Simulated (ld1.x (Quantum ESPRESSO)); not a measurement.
# Pseudopotential generation for Fe: ultrasoft, LDA (PZ), non-relativistic.

Fe (Z = 26), ultrasoft, made with ld1.x (Quantum ESPRESSO) 7.5 (LDA (PZ), non-relativistic). Core [Ne] 3s2, reference 3p6 3d6 4s0 4p0 (charge +2). Waves: 4s (bound, empty): rcut 1.30, rcutus 1.55 bohr; 4s channel at 0.45 Ry: rcut 1.30, rcutus 1.55 bohr; 3p (bound): rcut 1.15, rcutus 1.25 bohr; 4p (bound, empty): rcut 1.15, rcutus 1.25 bohr; 3d (bound): rcut 1.30, rcutus 1.55 bohr; 3d channel at -1.55 Ry: rcut 1.30, rcutus 1.55 bohr. Local part: all-electron potential smoothed inside 1.10 bohr (lloc = -1). Core correction: a·sin(br)/r model core, default radius (core density twice the valence density). Augmentation charge: PSQ, inside the norm-conserving radii.

All-electron outer shells of the reference configuration (LDA (PZ), non-relativistic, ld1.x):

```json
{"shell": "3s", "level (eV)": "-109.87", "outermost node (bohr)": "0.33", "outermost maximum (bohr)": "0.71"}
{"shell": "3p", "level (eV)": "-77.96", "outermost node (bohr)": "0.30", "outermost maximum (bohr)": "0.72"}
{"shell": "3d", "level (eV)": "-26.20", "outermost node (bohr)": "–", "outermost maximum (bohr)": "0.71"}
{"shell": "4s", "level (eV)": "-20.09", "outermost node (bohr)": "1.01", "outermost maximum (bohr)": "2.18"}
{"shell": "4p", "level (eV)": "-14.24", "outermost node (bohr)": "1.09", "outermost maximum (bohr)": "2.56"}
```

Problem. Does the generator finish with these settings?

Solution. Yes, a potential is produced.

Problem. Is the overlap operator S = 1 + Σ q|β⟩⟨β| positive definite (Bessel basis up to 400 Ry)?

Solution. No: its lowest eigenvalue is -4.198, in the p channel, so the generalised eigenproblem breaks down once the basis is large enough.

Its largest configuration-test error is -93 meV (3p6 3d5 4s0 4p0). Test run stopped at test 9 of 9 (negative rho), 6 before it not solved. Not counted: 3p5 3d6 4s2 4p0 (solver errors, printed error -17.0 eV); 3p6 3d6 4s2 4p0 (solver errors, printed error -14.3 eV); 3p6 3d6 4s1.5 4p0 (solver errors, printed error -8.4 eV); 3 more.

The ghost test of this file was not conclusive. Its overlap operator is not positive definite in a basis up to 400 Ry (lowest eigenvalue s -0.06, p -4.20), so the file is unfit for use: the generalised eigenproblem breaks down once the basis is large enough, and its test numbers describe a broken file.

Cost: the run behind this needed 3.2 s (wall time) on one thread (processor not recorded).
